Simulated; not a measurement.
## A barrier at the coupled-cluster level

Start structure (CH₈AlFO, singlet), relaxed at PBE0-D4/def2-TZVP:

```
12
angstrom
Al -0.5730 -1.2980 0.2123
C 0.9774 -0.2849 0.9492
H -0.3597 -1.8119 -1.2931
H -1.4430 -2.1545 1.2313
H -1.1751 0.9158 -0.5990
F -1.7584 0.1972 -0.1677
H 0.5903 1.4395 -0.6052
O -0.1931 1.7423 -1.0926
H 0.6901 0.5693 1.5747
H 1.5503 -0.9456 1.6099
H 1.7126 0.0568 0.2055
H -0.0184 1.5738 -2.0252
```

The step: CH₅Al ([CH3][AlH2]) + H₂O + HF → AlH₂F ([F][AlH2]) + CH₄ + H₂O; bonds formed: C2–H7, H5–O8; dative contacts that become bonds: Al1–F6; bonds broken: Al1–C2, H5–F6, H7–O8. Basis: def2-TZVPP and def2-QZVPP; cores frozen in the correlated methods. Extrapolation: Hartree–Fock as exp(−7.88 √X), correlation as X^−2.97. Energies below are by CCSD(T) at an estimated basis limit (MP2 extrapolated from triple and quadruple zeta, plus CCSD(T) − MP2 in triple zeta).

(1) What are the electronic barrier and the energy of the step, from the start structure to the end structure? (Judge from chemistry; the value comes from the calculation.)

T1 diagnostic: at most 0.011. The start structure is not quite a true minimum (one mode of 28i cm⁻¹).

## Answers

(1) The calculation gives: Barrier 25.7 kJ/mol; step energy -118.1 kJ/mol (downhill); reverse barrier, their difference, 143.9 kJ/mol. Barrier and step energy count from the start structure, the reverse barrier from the end structure.

The saddle point: One imaginary mode of 499i cm⁻¹.
```
  pair  start (Å)  saddle (Å)  end (Å)
Al1–F6       1.95        1.80     1.67
 C2–H7       2.35        1.63     1.10
 H5–O8       1.38        1.09     0.97
Al1–C2       1.99        2.07     2.62
 H5–F6       1.02        1.29     1.96
 H7–O8       0.97        1.08     2.27
```

Zero-point energy (harmonic, PBE0-D4): ZPE is 226.8 kJ/mol at the start and 222.5 kJ/mol at the saddle, so the barrier goes from 25.7 to 21.4 kJ/mol.

Labels in which every atom is bracketed show which atoms are joined, not bond orders.

For scale, one of the runs: CCSD(T)/def2-TZVPP, 247 basis functions (an equivalent command: `dft run in.yaml --threads 4`). The run took 2.2 min on 4 CPU threads (shared host), with 5.2 GiB of host memory at its peak.
